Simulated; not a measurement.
Results of a calculation; reference values are marked as such.
Species: Ac65+. Configuration: [Ar] 3d6.

Level of theory: scalar-relativistic Kohn-Sham, LDA (Slater exchange, Perdew-Wang correlation), spin-unpolarised, spherical densities, finite nucleus; Fermi nuclear charge, rms radius 5.6697 fm (a radial shooting solver on a logarithmic mesh with Libxc functionals).

Energy parts (eV):
total: -583276.91
kinetic: 691844.34
electron-nucleus: -1343542.08
Hartree: 75395.85
exchange-correlation: -6975.02

Orbitals (lengths in bohr, moments of r in powers of bohr; r(max) is where P^2 peaks; r(90%) holds 90 % of the orbital's charge):
orbital	occ.	eigenvalue (eV)	r(max)	<r^2>	r(90%)
1s	2	-111555.3	0.008625	0.0002875	0.0265
2s	2	-24276.54	0.05073	0.004276	0.0935
2p	6	-21143.66	0.04291	0.003745	0.0903
3s	2	-9056.401	0.1406	0.02569	0.219
3p	6	-8161.676	0.1415	0.02659	0.225
3d	6	-7428.994	0.1140	0.02138	0.208
4s	0	-4630.974	0.2886	0.09373	0.407
4p	0	-4281.225	0.2984	0.1001	0.423
4d	0	-3986.722	0.2871	0.09534	0.419

The highest occupied level is 3d at -7429.0 eV. The density falls to 0.001 e/bohr^3 at r = 0.51 bohr. For comparison, the ionisation energy in NIST's Atomic Spectra Database is 7430 eV (theoretical). In exact Kohn-Sham theory the highest level is minus the ionisation energy, but local and semilocal functionals leave it too shallow, through self-interaction and a potential that decays too fast; potentials with the right tail come closer. The electron density at the nucleus is 5.253e+06 e/bohr^3 (large components only).

Beside tabulated values, note that spin-unpolarised runs miss the spin-polarisation part of the exchange energy of open shells, and scalar-relativistic runs lack spin-orbit coupling.

The calculation behind this needed 0.09 s (wall time) on one thread (processor not recorded).
